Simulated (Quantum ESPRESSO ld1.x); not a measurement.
Species: Am X. Configuration: [Hg] 5f3 6p3.

All-electron calculation, Dirac Kohn-Sham, PBEsol, spin-unpolarised, spherical densities, point nucleus; open shells fill j = l - 1/2 first. Program: ld1.x of Quantum ESPRESSO 7.5.

Energy parts (eV):
part                    energy
total                  -829794
kinetic                1038094
electron-nucleus      -2150795
Hartree                 296407
exchange-correlation    -13500

Orbitals (lengths in bohr, moments of r in powers of bohr; <r^-3> diverges for s and p1/2; r(90%) holds 90 % of the orbital's charge):
orbital  occ.  eigenvalue (eV)   <1/r>  <r^-3>  r(90%)
1s1/2       2          -125432   130.6       -  0.0242
2s1/2       2         -23822.1   33.24       -  0.0852
2p1/2       2         -22991.9   33.09       -  0.0737
2p3/2       4         -18495.3   23.65   39720  0.0878
3s1/2       2         -6175.10   12.03       -   0.207
3p1/2       2         -5799.14   11.92       -   0.199
3p3/2       4         -4754.21   9.414    9989   0.226
3d3/2       4         -4169.23   9.319    1784   0.201
3d5/2       6         -3961.30   8.833    1347   0.209
4s1/2       2         -1701.14   5.161       -   0.435
4p1/2       2         -1530.51   5.044       -   0.437
4p3/2       4         -1253.35   4.184    2685   0.489
4d3/2       4         -984.864   4.008   453.4   0.495
4d5/2       6         -934.468   3.837   332.6   0.510
4f5/2       6         -581.098   3.584   83.87   0.511
4f7/2       8         -567.585   3.520   78.16   0.519
5s1/2       2         -484.502   2.321       -   0.880
5p1/2       2         -416.435   2.209       -   0.918
5p3/2       4         -347.256   1.890   669.8    1.03
5d3/2       4         -247.338   1.683   96.75    1.15
5d5/2       6         -236.755   1.620   70.24    1.18
6s1/2       2         -169.293   1.065       -    1.78
6p1/2       2         -146.199  0.9844       -    1.91
6p3/2       1         -130.064  0.8706   158.7    2.11
5f5/2       3         -126.409   1.232   11.12    1.57
5f7/2       0         -124.677   1.212   10.30    1.59

The highest occupied level is 5f5/2 at -126.41 eV. For comparison, the ionisation energy in NIST's Atomic Spectra Database is 141 eV (theoretical). In exact Kohn-Sham theory the highest level is minus the ionisation energy; the functional's error, spin-orbit coupling or QED terms that a run lacks, the filling of open shells and the uncertainty of a tabulated value can all part the two.

Beside tabulated values, note that spin-unpolarised runs miss the spin-polarisation part of the exchange energy of open shells.

The calculation behind this took 0.95 s of wall time on one thread (processor not recorded).
